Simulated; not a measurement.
Reaction (cleavage of the Si–B bond): `O[SiH2]B(F)F` + `[NH2][ZnH]` → `O[SiH2][NH][ZnH]` + `FBF`

Gas-phase electronic energies from the program, PBE0-D4/def2-TZVP geometries. CCSD(T)/CBS is the MP2 limit (def2-TZVPP, def2-QZVPP) plus CCSD(T) − MP2 in def2-TZVPP, frozen cores. This one scheme is used for every species. DFT in def2-TZVPP. Scalar relativity is left out up to krypton. One conformer a species, not always the lowest.

(1) Is it downhill or uphill in electronic energy at CCSD(T)/CBS, and by how much? (Best estimate.)

(2) What do these levels give: PBE-D4, ωB97M-V, r2SCAN, MP2/def2-TZVPP, CCSD/def2-TZVPP, HF/def2-QZVPP? (An estimate is asked.)

Largest T1 diagnostic among the species: 0.016.

## Answers

(1) Computed: Downhill: ΔE = -29.6 kcal/mol.

(2) The calculation gave: PBE-D4 -24.0, ωB97M-V -29.4, r2SCAN -28.2, MP2/def2-TZVPP -31.4, CCSD/def2-TZVPP -29.9, HF/def2-QZVPP -32.6 kcal/mol.

From PBE to PBE0 (25 % exact exchange), in def2-TZVPP and without D4, ΔE moves by −2.8 kcal/mol. In def2-TZVPP, CCSD(T) changes the Hartree–Fock value by +2.6 kcal/mol (the triples alone add +0.2 kcal/mol) and MP2 by +1.0 kcal/mol. The D4 term adds −1.4 kcal/mol with B3LYP and −0.7 kcal/mol with PBE0; it sums over pairs of atoms, weighted by their polarisabilities, and B3LYP, whose exchange is more repulsive, gets the larger term.

B3LYP here is the variant with VWN-RPA as its local correlation; programs differ in this.

Wall-clock times of runs on species here (4 to 9 atoms): PBE-D4/def2-TZVPP single point (4 runs), 0.75 to 2.9 s each on 2 to 4 threads; CCSD(T)/def2-TZVPP single point (2 runs), 4.1 s to 2.1 min each on 2 threads. The processor was Arm Neoverse V1 (where recorded). Some hosts were shared with other jobs. The program was a development build.
